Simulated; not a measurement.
Input file for C3H10SSi (`CCS[SiH2]C`):

```yaml
crystal:
  periodic: [false, false, false]
  atoms:
    - {symbol: C, position_ang: [-0.721694, 0.567589, 2.568462]}
    - {symbol: C, position_ang: [-0.085710, 0.150006, 1.258325]}
    - {symbol: S, position_ang: [-1.389579, -0.232398, 0.037163]}
    - {symbol: Si, position_ang: [-0.196803, -1.002397, -1.549783]}
    - {symbol: C, position_ang: [0.946231, 0.272162, -2.297087]}
    - {symbol: H, position_ang: [0.050825, 0.805575, 3.304118]}
    - {symbol: H, position_ang: [-1.345511, -0.231835, 2.972988]}
    - {symbol: H, position_ang: [-1.348984, 1.451556, 2.435689]}
    - {symbol: H, position_ang: [0.544512, 0.950689, 0.866461]}
    - {symbol: H, position_ang: [0.535216, -0.738140, 1.396349]}
    - {symbol: H, position_ang: [0.612109, -2.149093, -1.046928]}
    - {symbol: H, position_ang: [-1.174891, -1.492311, -2.555468]}
    - {symbol: H, position_ang: [1.514144, -0.166319, -3.122326]}
    - {symbol: H, position_ang: [0.377361, 1.121790, -2.680089]}
    - {symbol: H, position_ang: [1.660873, 0.642325, -1.558476]}
basis:
  gaussian: {orbitals: def2-TZVPP}
correlation: {method: ccsd_t}
```

```sh
$ dft run in.yaml --threads 2 --pin off --events-out ev --progress --plain --max-ram 22528MiB --backend cuda --devices 0, --max-vram 18GiB
```

Log, shortened:

```
Functional definition: HF
1803 factors; integrals over basis functions are off by at most 1.0e-3 eV
mean field evaluation 1: about -21928.2443 eV, gradient 3.5e1 eV
mean field evaluation 2: about -21928.5332 eV, gradient 3.6e1 eV
mean field evaluation 4: about -21932.1648 eV, gradient 4.0e0 eV
mean field evaluation 8: about -21932.2281 eV, gradient 2.6e-1 eV
mean field -21932.22852303 eV, -805.9945320229 hartree, gradient 2.6e-6 eV, S^2 0.000000; 0 other end points of the search recorded, 0 dependent functions left out
13 core orbitals not correlated: weight in the atoms' cores, before any rotation towards them, 1.000 or more for the frozen orbitals, at most 0.000 for the correlated occupied ones
reference -21932.22852303 eV, -805.9945320229 hartree; 16, 16 occupied and 288, 288 virtual orbitals, 1803 factors
second order -22.79974324 eV of doubles, -0.00000000 eV of singles
cycle   1  -23.97768043 eV  change    -1.2e0 eV  update   9.9e-2
cycle   2  -24.59209867 eV  change   -6.1e-1 eV  update   2.8e-2
cycle   3  -24.67677937 eV  change   -8.5e-2 eV  update   1.1e-2
cycle   4  -24.67219809 eV  change    4.6e-3 eV  update   2.6e-3
cycle   5  -24.67177929 eV  change    4.2e-4 eV  update   9.7e-4
cycle   6  -24.67165340 eV  change    1.3e-4 eV  update   2.8e-4
cycle   7  -24.67158203 eV  change    7.1e-5 eV  update   9.4e-5
cycle   8  -24.67159068 eV  change   -8.7e-6 eV  update   3.3e-5
perturbative correction -1.00523370 eV, -0.0369416570 hartree
Total energy: -21957.90534741 eV, -806.9381379145 hartree
```

Run time 4.6 s (2 threads of an AMD EPYC 7R13 on a shared host and a share of an NVIDIA H100 80 GB); peak host memory 0.85 GiB.

The correlation energy is -25.677 eV, 3.9 % of it from (T); the T1 diagnostic reads 0.0100.
